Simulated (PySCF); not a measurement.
Species: [Ir(CO)6]3+, C6IrO6 (charge +3 and singlet state).
Geometry (PBE0-D3(BJ)/def2-SVP, Å), atoms numbered from 1 in this order:
```
atom  x, y, z in Å
Ir1    0.0029   -0.0034    0.0018
C2    -0.0186   -0.0165    2.0572
O3    -0.0309   -0.0230    3.1691
C4     0.0234    0.0083   -2.0533
O5     0.0311    0.0142   -3.1653
C6     2.0586    0.0001    0.0221
O7     3.1706    0.0015    0.0329
C8    -2.0521   -0.0072   -0.0180
O9    -3.1641   -0.0094   -0.0271
C10   -0.0006    2.0513    0.0115
O11   -0.0024    3.1634    0.0167
C12    0.0062   -2.0598   -0.0094
O13    0.0065   -3.1717   -0.0159
```

Computed, not measured: PySCF, PBE0-D3(BJ)/def2-SVP geometry optimisation, gas phase, def2 core potentials past Kr.

Q: Which atoms are bound to Ir1, and at what distances?

A: 6 atoms: C10 2.055 Å, C8 2.055 Å, C4 2.055 Å, C2 2.056 Å, C6 2.056 Å, C12 2.056 Å. The nearest atom not counted as bound is O11, at 3.17 Å (others tie with it).

Q: List the angles at Ir1.

A: 
| angle | degrees | distance of the outer atoms (Å) |
| --- | --- | --- |
| C6–Ir1–C8 | 180.0 | 4.11 |
| C10–Ir1–C12 | 180.0 | 4.11 |
| C2–Ir1–C4 | 180.0 | 4.11 |
| C2–Ir1–C10 | 90.1 | 2.91 |
| C2–Ir1–C6 | 90.0 | 2.91 |
| C4–Ir1–C8 | 90.0 | 2.91 |
| C4–Ir1–C12 | 90.0 | 2.91 |
| C8–Ir1–C10 | 90.0 | 2.91 |
| C6–Ir1–C12 | 90.0 | 2.91 |
| C6–Ir1–C10 | 90.0 | 2.91 |
| C4–Ir1–C6 | 90.0 | 2.91 |
| C8–Ir1–C12 | 90.0 | 2.91 |
| C2–Ir1–C12 | 89.9 | 2.91 |
| C2–Ir1–C8 | 89.9 | 2.91 |
| C4–Ir1–C10 | 89.9 | 2.90 |

Q: What is the shape at Ir1?

A: Octahedral: the three widest angles are 180.0°, 180.0° and 180.0°, the others run from 89.9° to 90.1°. Differences among atoms that Oh makes equivalent are scatter left by the optimiser.

Q: What are the other bond lengths?

A: C2–O3 and 5 like bonds 1.112 Å.

Q: Give some angles away from the centre.

A: Ir1–C2–O3 180.0°.

Q: What are the rotational constants (commonest isotopes, rigid rotor)?

A: A = 598.6, B = 598.2, C = 598.1 MHz: a spherical top.

Point group: Oh (every atom within 0.08 Å of its image). Charge +3, singlet. The ion is multiply charged and computed without counter-ions or solvent. No PBE0-D3(BJ)/def2-SVP frequencies stand behind this structure, so it isn't proved a minimum.

The run took 9.1 min on one thread of an AMD EPYC, no GPU (shared host), and the process peaked at 0.98 GiB of memory. That covers the optimisation of the geometry.
